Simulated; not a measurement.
Reactions of AlH7OSi2, SMILES `[SiH3][O][AlH][SiH3]`.

Computed with an electronic-structure code on PBE0-D4/def2-TZVP structures; ΔE is electronic, products minus reactants. CCSD(T)/CBS is the MP2 limit (def2-TZVPP, def2-QZVPP) plus CCSD(T) − MP2 in def2-TZVPP, frozen cores. Double bonds are as drawn, so ΔE can hold a change between cis and trans. Functionals use def2-TZVPP. One conformer a species, not always the lowest.

```
                                                                             reaction  PBE0-D4 (kJ/mol)  HF/CBS(def2) (kJ/mol)  ωB97M-V (kJ/mol)  r2SCAN-D4 (kJ/mol)
       `[SiH3][O][AlH][SiH3]` + `F[SiH]1BC1` → `F[SiH]1CB1[SiH3]` + `[OH][AlH][SiH3]`                75                    126                91                  84
              `[SiH3][O][AlH][SiH3]` + `[SiH3]S` → `[SiH3][AlH][S][SiH3]` + `O[SiH3]`                23                     57                33                  31
           `[SiH3][O][AlH][SiH3]` + `F/C=C\S` → `F/C=C(\[SiH3])S` + `[OH][AlH][SiH3]`               106                    144               111                 112
`[SiH3][O][AlH][SiH3]` + `C#C[SiH2]C(=O)O` → `C#C[SiH2][AlH][SiH3]` + `O=C(O)O[SiH3]`                95                    170               123                 103
```

**Question.** Give the CCSD(T)/CBS values in the same order. (Estimate.)

**Answer.** The program gave: 89, 32, 112, 134 kJ/mol.

Largest T1 diagnostic: 0.016, for `C#C[SiH2]C(=O)O`.

Wall times of runs on species here (6 to 12 atoms): PBE0-D4/def2-TZVPP single point (12 runs), 1 to 4 s each; B97M-V/def2-TZVPP single point (9 runs), 3.5 to 12 s each; PBE0-D4/def2-TZVP relaxation (12 runs), 6 s to 3.1 min each; PBE0-D4/def2-TZVP vibrational analysis (9 runs), 22 s to 2.9 min each. They ran on 2 to 4 threads of various AMD EPYC and Arm Neoverse processors (where recorded). Some hosts were shared with other jobs. The program was a development build.
